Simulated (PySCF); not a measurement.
`c1c([N+](=O)[O-])c(F)ccc1`. The geometry is computed with GFN2-xTB (gas phase).

```
atom  x, y, z in Å
O1     2.7867    1.1611   -0.4522
N2     2.3120    0.0846   -0.1612
O3     2.9450   -0.9164    0.0718
C4     0.8684    0.0175   -0.0715
C5     0.1606    1.2007    0.1185
C6    -1.2146    1.1803    0.2350
C7    -1.8976   -0.0248    0.1539
C8    -1.2095   -1.2071   -0.0508
C9     0.1718   -1.1871   -0.1595
F10    0.8067   -2.3373   -0.3853
H11    0.7175    2.1238    0.1732
H12   -1.7534    2.1012    0.3897
H13   -2.9724   -0.0444    0.2458
H14   -1.7218   -2.1526   -0.1296
```

**Question.** Give the dihedral angles H14–C8–C9–F10, C7–C8–C9–F10, O3–N2–C4–C5, C5–C6–C7–H13, C7–C8–C9–C4.

**Answer.** H14–C8–C9–F10 1° (synperiplanar); C7–C8–C9–F10 -179° (antiperiplanar); O3–N2–C4–C5 158° (antiperiplanar); C5–C6–C7–H13 180° (antiperiplanar); C7–C8–C9–C4 0° (synperiplanar). Dihedral signs follow IUPAC: positive where, seen along the central bond, the front bond turns clockwise onto the rear one.

**Question.** Work out the bond lengths C4–C5, C5–C6, C7–C8, C7–H13, C8–C9, C8–H14 in Å.

**Answer.** For C4–C5 the difference vector is (-0.7078, 1.1832, 0.1900) Å, of length 1.3918 Å. C4–C5 1.392; C5–C6 1.380; C7–C8 1.383; C7–H13 1.079; C8–C9 1.386; C8–H14 1.078 Å.

**Question.** How far apart are these pairs, which share no bond: O1···C8, N2···C5, N2···C9, N2···H13, C8···H11?

**Answer.** O1···C8 4.663 Å (4 bonds apart); N2···C5 2.440 Å (2 bonds apart); N2···C9 2.490 Å (2 bonds apart); N2···H13 5.302 Å (5 bonds apart); C8···H11 3.855 Å (4 bonds apart).

**Question.** Where is the centre of mass (commonest isotopes), and what is the radius of gyration?

**Answer.** Mass 141.023 u; centre at (0.682, -0.266, -0.087) Å; Rg = √(Σ m r²/M) = 2.074 Å. As Ia + Ib + Ic = 2 Σ m r², the three principal moments sum to 1213.0 u·Å².

**Question.** How far are the heavy atoms from their best plane (unweighted least squares)?

**Answer.** 0.163 Å rms; O1 0.31, N2 0.02, O3 0.36, C4 0.01, C5 0.07, C6 0.08, C7 0.03, C8 0.05, C9 0.05, F10 0.16 Å (magnitudes).

**Question.** What are the angles O3–N2–C4, N2–C4–C9, C4–C5–C6, C6–C5–H11, C7–C6–H12, C4–C9–F10?

**Answer.** From the scalar product of the two bond vectors; for O3–N2–C4 it is -0.8257 Å² over 1.2071 × 1.4479 Å², cos θ = -0.4725. O3–N2–C4 118.2°; N2–C4–C9 122.3°; C4–C5–C6 120.4°; C6–C5–H11 121.5°; C7–C6–H12 120.3°; C4–C9–F10 121.2°.

No frequency check.

The B3LYP/pcJ-1 indirect spin-spin coupling run behind this (14 atoms in its input) needed 65 s of wall time on one thread (processor not recorded).
